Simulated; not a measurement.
Reactions of C₃H₉NSi, SMILES `C=C[SiH2]CN`.

Computed with an electronic-structure code on PBE0-D4/def2-TZVP structures; ΔE is electronic, products minus reactants. CCSD(T)/CBS adds triple-zeta CCSD(T) − MP2 to the extrapolated MP2 energy (def2 sets, frozen cores). This one scheme is used for every species, atoms too. Open shells (•) are unrestricted, without spin–orbit coupling. Spin–orbit coupling would lower the free atoms: a little for C, Si. Each species was taken in one conformer, which may not be the lowest.

Task: Order these by ΔE at CCSD(T)/CBS, lowest first. (An estimate is asked.)
A. `C=C[SiH2]CN` → `CCC(=N)[SiH3]`
B. `C=C[SiH2]CN` + H₂S → `NCS` + `C=C[SiH3]`
C. `C=C[SiH2]CN` + `F[SiH2]N[SiH3]` → `C=C[SiH2][SiH2]F` + `NCN[SiH3]`
D. `C=C[SiH2]CN` → 3 C• + 9 H• + N• + Si•
E. `C=C[SiH2]CN` → `C/N=C(\C)[SiH3]`
F. `C=C[SiH2]CN` + CH₃OH → `CO[SiH2]CN` + `C=C`
G. `C=C[SiH2]CN` + H₂S → `NC[SiH2]S` + `C=C`
H. `C=C[SiH2]CN` + SiH₄ → `C=C[SiH2][SiH3]` + CH₃NH₂

Result: F (-1.01 eV), G (-0.66 eV), H (-0.17 eV), A (-0.08 eV), E (+0.17 eV), B (+0.35 eV), C (+1.34 eV), D (+53.67 eV).

Largest T1 diagnostic: 0.013, for `C=C[SiH2][SiH3]`.

Wall times of runs on species here: PBE0-D4/def2-TZVP vibrational analysis (12 runs), 2.9 s to 6.5 min each. They ran on 2 to 4 threads of various AMD EPYC and Arm Neoverse processors (where recorded), plus one NVIDIA H100 GPU for one of the runs. Some shared hosts and GPUs; development build.
